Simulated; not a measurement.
Problem. The mean radii <r> (bohr) of the occupied orbitals of an atom or ion are listed with their occupations. Calculated with a radial shooting solver on a logarithmic mesh with Libxc functionals: Dirac Kohn-Sham, PBE, spin-unpolarised, spherical densities, finite nucleus; Fermi nuclear charge, rms radius of each element as measured or else 0.836 A^(1/3) + 0.57 fm.

orbital  occ.      <r>
1s1/2       2  0.01088
2s1/2       2  0.04470
2p1/2       2  0.03523
2p3/2       4  0.04757
3s1/2       2   0.1176
3p1/2       2   0.1093
3p3/2       4   0.1313
3d3/2       4   0.1122
3d5/2       6   0.1184
4s1/2       2   0.2528
4p1/2       2   0.2488
4p3/2       4   0.2898
4d3/2       4   0.2820
4d5/2       6   0.2933
4f5/2       6   0.2738
4f7/2       8   0.2791
5s1/2       2   0.5067
5p1/2       2   0.5181
5p3/2       4   0.6018
5d3/2       4   0.6469
5d5/2       6   0.6739
6s1/2       2    1.080
6p1/2       2    1.173
6p3/2       4    1.410
5f5/2       6   0.8480
5f7/2       8   0.8707
6d3/2     0.8    1.838
6d5/2     1.2    1.927

Name the element and its charge. Open shells, if any, are shared by 2j + 1.

Solution. Z = 106, seaborgium, charge +4: Sg4+ in [Rn] 5f14 6d2. The 1s radius gives Z: for a bare nucleus <r> = (2 gamma + 1)/(2Z) with gamma = sqrt(1 - (Z/c)^2), 0.0107 bohr for Z = 106, and screening makes it slightly larger (0.01088 here). The occupations add up to 102, and the charge is Z minus that.

The run behind this took 0.2 s of wall time on one thread (processor not recorded).
